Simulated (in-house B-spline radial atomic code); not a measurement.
**Ionising Bk V (Bk4+) with different functionals**

Computed with a B-spline radial code for spherical atoms: four-component Dirac-Coulomb Hamiltonian, Fermi nucleus of rms radius 5.81532 fm, spin-restricted, spherical fractional occupations for the functionals. The ionisation energy is the difference of two self-consistent energies, [Rn] 5f7 → [Rn] 5f6, without Breit or QED terms; ε is the level of the shell that loses the electron (mean over j). The electron is taken from both j subshells in proportion to 2j + 1, so the result is a j average, not the step between ground levels.

Hybrids are left out here: with spherical fractional occupations of an open shell their exact exchange keeps a self-interaction that integer-occupation calculations don't have.

| method | rung | ΔSCF (eV) | -ε(5f) (eV) |
| --- | --- | --- | --- |
| LDA VWN5 | LDA | 55.86 | 47.48 |
| relativistic LDA | LDA | 56.06 | 47.66 |
| LDA PW92 | LDA | ? | ? |
| LDA exchange-only | LDA | 54.03 | 45.68 |
| PBE | GGA | 55.60 | 47.21 |
| PBEsol | GGA | 55.64 | 47.25 |
| BLYP | GGA | 55.34 | 46.96 |
| RPBE | GGA | 55.55 | 47.16 |
| PW91 | GGA | 55.67 | 47.28 |
| BP86 | GGA | 55.69 | 47.30 |
| AM05 | GGA | 55.66 | 47.27 |
| OLYP | GGA | ? | ? |

Question: What does LDA PW92 give?

Answer: ΔSCF 55.86 eV, and -ε(5f) = 47.47 eV.

Question: What does OLYP give?

Answer: ΔSCF 56.02 eV, and -ε(5f) = 47.58 eV.

Question: How do they compare with the NIST value?

Answer: NIST lists 56 eV ± 1.9 (tabulated theory, ground level to ground level). Errors run from -1.97 to +0.06 eV; all lie within about twice that uncertainty, so the table can't rank the methods.

Timing: 12 timed runs behind this needed 4.2 to 4.7 s of wall time each (median 4.3 s), on one thread (processor not recorded).
